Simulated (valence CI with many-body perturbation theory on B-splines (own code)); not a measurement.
# Mt LXVIII: E2, M1 decay

Level of theory: configuration interaction combined with many-body perturbation theory (CI+MBPT): six valence electrons over a frozen Dirac-Fock core [Kr], a basis of 7 s, 7 p, 8 d, 6 f, 4 g, 1 h functions for each j, with the one-electron correlation potential Σ1, the two-electron term Σ2, the three-electron term Σ3, Breit, model QED; selected CI, second order for the rest, scaled by the run's own slope (own B-spline code, finite nucleus).

The last digits are not significant, and no measured levels were compared; by estimate large intervals hold to a few tenths of a per cent, small ones and those within an open d or f shell to about a per cent. Among the levels kept, up to 480 cm⁻¹ of a level comes from second order outside the variational space, and about a tenth of that is noise between levels of different J, which matters for small intervals. The list stops below the first excitations out of the core. Only levels of the ground parity were solved; by the run's estimate the other parity begins above the list, which can be wrong where configurations are misplaced.

Lines 1 to 25 of 25 in falling wavelength, among levels below 1973700 cm⁻¹, chosen from the decays that carry over 1 % of a level's rate. Wavelengths and rates use the calculated energies. Electric multipoles are in the length gauge with retardation, E1 and E2 with the static RPA response of the core. M1 uses the relativistic operator with retardation. Weak lines are less certain than strong ones. Lines between different terms over intervals too small for the method are left out, as are lines whose strength nearly cancels. The highest levels of a list are the least certain. Branching is blank where the lifetime is uncertain.

Levels are named by their leading jj configuration (3d3/2^4 stands for four electrons in 3d with j = 3/2), which in mixed levels can hold well under half, so a name can repeat and another be missing. Letters in brackets count levels of one name in rising energy.

| λ vac (Å) | Upper | Lower | Type | A (s⁻¹) | Branch % |
| --- | --- | --- | --- | --- | --- |
| 2325 | (4d3/2^4 4d5/2^2) J=2 | (4d3/2^4 4d5/2^2) J=4 | E2 | 1.55e-02 | 100.0 |
| 936.5 | (4d3/2^3 4d5/2^3) J=0 | (4d3/2^3 4d5/2^3) J=1 [a] | M1 | 1.43e+04 |  |
| 905.0 | (4d3/2^4 4d5/2^2) J=0 | (4d3/2^4 4d5/2^2) J=2 | E2 | 6.82e+00 | 100.0 |
| 585.2 | (4d3/2^3 4d5/2^3) J=4 [b] | (4d3/2^3 4d5/2^3) J=4 [a] | M1 | 5.40e+03 | 1.6 |
| 108.0 | (4d3/2^3 4d5/2^3) J=1 [a] | (4d3/2^4 4d5/2^2) J=0 | M1 | 4.72e+06 | 14.2 |
| 99.07 | (4d3/2^3 4d5/2^3) J=3 [a] | (4d3/2^4 4d5/2^2) J=2 | M1 | 7.87e+06 | 27.8 |
| 96.49 | (4d3/2^3 4d5/2^3) J=1 [a] | (4d3/2^4 4d5/2^2) J=2 | M1 | 2.86e+07 | 85.8 |
| 95.02 | (4d3/2^3 4d5/2^3) J=3 [a] | (4d3/2^4 4d5/2^2) J=4 | M1 | 2.05e+07 | 72.1 |
| 94.87 | (4d3/2^3 4d5/2^3) J=4 [a] | (4d3/2^4 4d5/2^2) J=4 | M1 | 2.45e+07 | 99.9 |
| 93.59 | (4d3/2^3 4d5/2^3) J=1 [b] | (4d3/2^4 4d5/2^2) J=0 | M1 | 1.14e+07 | 94.3 |
| 92.69 | (4d3/2^3 4d5/2^3) J=2 [b] | (4d3/2^4 4d5/2^2) J=0 | E2 | 1.95e+04 | 1.1 |
| 91.42 | (4d3/2^3 4d5/2^3) J=2 [a] | (4d3/2^4 4d5/2^2) J=2 | M1 | 1.51e+07 | 99.7 |
| 90.98 | (4d3/2^3 4d5/2^3) J=5 | (4d3/2^4 4d5/2^2) J=4 | M1 | 5.31e+06 | 99.2 |
| 90.74 | (4d3/2^3 4d5/2^3) J=6 | (4d3/2^4 4d5/2^2) J=4 | E2 | 5.88e+03 | 100.0 |
| 90.61 | (4d3/2^3 4d5/2^3) J=3 [b] | (4d3/2^4 4d5/2^2) J=2 | M1 | 2.43e+06 | 28.7 |
| 87.47 | (4d3/2^3 4d5/2^3) J=0 | (4d3/2^4 4d5/2^2) J=2 | E2 | 1.63e+05 |  |
| 87.22 | (4d3/2^3 4d5/2^3) J=3 [b] | (4d3/2^4 4d5/2^2) J=4 | M1 | 5.97e+06 | 70.4 |
| 84.82 | (4d3/2^3 4d5/2^3) J=1 [b] | (4d3/2^4 4d5/2^2) J=2 | M1 | 6.44e+05 | 5.3 |
| 84.61 | (4d3/2^3 4d5/2^3) J=4 [b] | (4d3/2^4 4d5/2^2) J=2 | E2 | 7.88e+03 | 2.3 |
| 84.30 | (4d3/2^3 4d5/2^3) J=3 [c] | (4d3/2^4 4d5/2^2) J=2 | M1 | 2.99e+06 | 56.0 |
| 84.08 | (4d3/2^3 4d5/2^3) J=2 [b] | (4d3/2^4 4d5/2^2) J=2 | M1 | 1.63e+06 | 93.8 |
| 81.64 | (4d3/2^3 4d5/2^3) J=4 [b] | (4d3/2^4 4d5/2^2) J=4 | M1 | 2.87e+05 | 84.9 |
| 81.64 | (4d3/2^3 4d5/2^3) J=4 [b] | (4d3/2^4 4d5/2^2) J=4 | E2 | 3.53e+04 | 10.4 |
| 81.35 | (4d3/2^3 4d5/2^3) J=3 [c] | (4d3/2^4 4d5/2^2) J=4 | M1 | 2.31e+06 | 43.4 |
| 81.15 | (4d3/2^3 4d5/2^3) J=2 [b] | (4d3/2^4 4d5/2^2) J=4 | E2 | 7.37e+04 | 4.2 |

Cost: the calculation behind this took 17 min of wall time on one thread of Intel Xeon at 2.3 GHz. The host was shared, so the time is rough.
